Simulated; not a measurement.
The numbers below are computed, except where a source is named.
Removal energies from the roentgenium ion Rg6+, [Rn] 5f14 6d5, by Delta-SCF beside the eigenvalue of the level emptied. Code: a radial shooting solver on a logarithmic mesh with Libxc functionals. Model: scalar-relativistic Kohn-Sham, PBE, spin-polarised, spherical densities, finite nucleus; Fermi nuclear charge, rms radius of each element as measured or else 0.836 A^(1/3) + 0.57 fm. Open shells are filled with parallel spins first.

| removed from | final configuration | Delta-SCF (eV) | -eigenvalue (eV) |
|---|---|---|---|
| 6d | [Rn] 5f14 6d4 | 86.289 | 79.206 |
| 6p | [Hg] 5f14 6p5 6d5 | 139.32 | 131.06 |
| 5f | [Rn] 5f13 6d5 | 153.55 | 141.78 |
| 6s | [Xe] 4f14 5d10 5f14 6s1 6p6 6d5 | 212.94 | 203.37 |

Timing: 5 timed runs behind this needed 0.42 to 0.46 s of wall time each (median 0.42 s), on one thread (processor not recorded).
